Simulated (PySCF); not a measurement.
Al(Cl)2(NHMe) (CH₄AlCl₂N), SMILES C[NH][Al]([Cl])[Cl]. Atoms are numbered in the order given.

```xyz
9

Al     0.0810    -0.1538     0.0000
Cl     0.7337    -2.1472     0.0000
Cl    -1.9700     0.2932     0.0000
N      1.2567     1.1551     0.0000
C      1.0170     2.5904     0.0000
H      2.2472     0.9236     0.0000
H      1.4415     3.0873    -0.8918
H      1.4415     3.0873     0.8918
H     -0.0652     2.7912     0.0000
```

Geometry optimised at B3LYP-D3(BJ)/def2-SVP. The structure was generated by enumeration; whether it is a known compound was not checked. The values are those of a single conformer.

Computed with PBE/def2-TZVP run with PySCF.

Atomic charges (e):

| atom | meta-Löwdin | IAO | Löwdin |
|---|---|---|---|
| Al1 | 0.83 | 0.97 | … |
| Cl2 | -0.31 | -0.34 | 0.31 |
| Cl3 | -0.31 | -0.34 | 0.31 |
| N4 | -0.56 | -0.68 | -0.10 |
| C5 | -0.23 | -0.31 | … |
| H6 | 0.24 | 0.27 | … |
| H7 | 0.11 | 0.14 | 0.11 |
| H8 | 0.11 | 0.14 | 0.11 |
| H9 | 0.12 | 0.15 | 0.12 |

Problem. What belongs in the gaps? (The exact figures need the calculation; the answer reports its results.)

Solution. 
- Al1, Löwdin: -0.70
- C5, Löwdin: -0.35
- H6, Löwdin: 0.18
